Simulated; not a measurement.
The numbers below are computed, except where a source is named.
Ionisation ladder of fluorine, from F to F8+. Each ion is in the ground configuration listed by NIST, and IE = E(next ion) - E(this ion), with E = 0 for the bare nucleus. Level of theory: scalar-relativistic Kohn-Sham, exchange-only LDA, spin-polarised, spherical densities, point nucleus; open shells are filled with parallel spins first (a radial shooting solver on a logarithmic mesh with Libxc functionals).

species  configuration  E (hartree)  IE, Delta-SCF (eV)  -e(HOMO) (eV)     HOMO  <r> HOMO (bohr)  IE, NIST (eV)       kind  error (eV)
F         [He] 2s2 2p5    -98.56603              16.247          8.860  2p down             1.14         17.423       exp.      -1.175
F+        [He] 2s2 2p4    -97.96894              32.828         24.150  2p down             1.02         34.971       exp.      -2.142
F2+       [He] 2s2 2p3    -96.76252              61.830         50.360    2p up            0.883         62.708  semi-emp.      -0.878
F3+       [He] 2s2 2p2    -94.49031              86.376         73.726    2p up            0.820          87.18  semi-emp.      -0.799
F4+       [He] 2s2 2p1    -91.31606              112.81         99.358    2p up            0.769         114.25  semi-emp.        -1.4
F5+           [He] 2s2    -87.17036              152.79         141.74       2s            0.808         157.16       exp.        -4.4
F6+           [He] 2s1    -81.55560              183.77         171.96    2s up            0.777         185.19       exp.        -1.4
F7+               [He]    -74.80222              943.08         892.40       1s            0.175         953.90     theory       -10.8
F8+                1s1    -40.14463              1092.4         1038.0    1s up            0.168         1103.1     theory       -10.7

Reference values: NIST Atomic Spectra Database (exp. = measured, semi-emp. = semi-empirical, theory = theoretical value adopted there). Errors are taken from the NIST values before rounding. The ionisation energy per charge of the ion left behind rises most, in proportion, at F7+ ([He]), from 26.253 to 117.89 eV. Against the entries that are not theoretical the mean signed error is -2.9 % and the largest -6.7 %. Open shells are spherical and high-spin; term and fine-structure splittings are not resolved.

Cost: 9 timed runs behind this needed 0.02 to 0.08 s of wall time each (median 0.06 s), on one thread (processor not recorded).
